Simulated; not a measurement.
System: TiO, charge 0, multiplicity 3. SMILES: [Ti]=[O]
Coordinates optimised at B3LYP-D3(BJ)/def2-TZVP:
```xyz
2

Ti     0.0000     0.0000    -0.4300
O      0.0000     0.0000     1.1824
```
Charge 0, spin multiplicity 3.

Quantity: vertical electron affinity (to the doublet state of charge -1; a negative value means that the extra electron is unbound and the number depends on the basis; each state is the SCF solution reached for its spin; the UHF <S^2> is 1.27 for the doublet (pure: 0.75); for the doublet T1 is 0.094; for the triplet T1 is 0.046), in eV. Conventions: valence correlation only, UHF/UKS for unpaired electrons, spin-orbit terms neglected. The frozen core is the preceding noble-gas configuration, with the filled d and f shells of earlier blocks. Non-relativistic. Only the aug- sets hold the full diffuse shells that anions need, so the other rows hang on the basis. Basis-set limits of correlation are two-point, X^-3; Hartree-Fock from the larger set. [CCSD(T)-MP2]/basis is that difference in the basis named.

```json
[
 {"level": "HF/def2-TZVPPD", "program": "unnamed code", "vertical electron affinity (eV)": "[?]"},
 {"level": "HF/def2-QZVPPD", "program": "unnamed code", "vertical electron affinity (eV)": "0.46"},
 {"level": "SVWN5/def2-TZVPD", "program": "unnamed code", "vertical electron affinity (eV)": "1.13"},
 {"level": "PBE0/def2-TZVPD", "program": "unnamed code", "vertical electron affinity (eV)": "[?]"},
 {"level": "BHLYP/def2-TZVPD", "program": "unnamed code", "vertical electron affinity (eV)": "1.03"},
 {"level": "CAM-B3LYP/def2-TZVPD", "program": "unnamed code", "vertical electron affinity (eV)": "[?]"},
 {"level": "wB97M-V/def2-TZVPD", "program": "unnamed code", "vertical electron affinity (eV)": "1.14"},
 {"level": "wB97X-V/def2-TZVPD", "program": "unnamed code", "vertical electron affinity (eV)": "1.03"},
 {"level": "MP2/def2-TZVPPD", "program": "unnamed code", "vertical electron affinity (eV)": "0.71"},
 {"level": "RI-MP2/def2-TZVPPD", "program": "unnamed code", "vertical electron affinity (eV)": "0.71"},
 {"level": "RI-MP2/def2-QZVPPD", "program": "unnamed code", "vertical electron affinity (eV)": "[?]"},
 {"level": "SCS-MP2/def2-TZVPPD", "program": "unnamed code", "vertical electron affinity (eV)": "0.86"},
 {"level": "SCS-MP2/def2-QZVPPD", "program": "unnamed code", "vertical electron affinity (eV)": "[?]"},
 {"level": "CCSD/def2-TZVPPD", "program": "unnamed code", "vertical electron affinity (eV)": "1.11"},
 {"level": "CCSD/def2-QZVPPD", "program": "unnamed code", "vertical electron affinity (eV)": "1.14"},
 {"level": "CCSD/CBS(def2-TZVPPD,def2-QZVPPD)", "program": "unnamed code", "vertical electron affinity (eV)": "1.15"},
 {"level": "CCSD(T)/def2-SVPD", "program": "unnamed code", "vertical electron affinity (eV)": "1.06"},
 {"level": "CCSD(T)/def2-QZVPPD", "program": "unnamed code", "vertical electron affinity (eV)": "1.20"},
 {"level": "RI-MP2/CBS(def2-TZVPPD,def2-QZVPPD)+[CCSD(T)-MP2]/def2-TZVPPD", "program": "unnamed code", "vertical electron affinity (eV)": "1.24"},
 {"level": "CCSD(T)/CBS(def2-TZVPPD,def2-QZVPPD)", "program": "unnamed code", "vertical electron affinity (eV)": "1.20"}
]
```

Problem. Complete the blanks.

Solution. 
- HF/def2-TZVPPD, vertical electron affinity (eV): 0.44
- PBE0/def2-TZVPD, vertical electron affinity (eV): 0.97
- CAM-B3LYP/def2-TZVPD, vertical electron affinity (eV): 1.08
- RI-MP2/def2-QZVPPD, vertical electron affinity (eV): 0.76
- SCS-MP2/def2-QZVPPD, vertical electron affinity (eV): 0.91
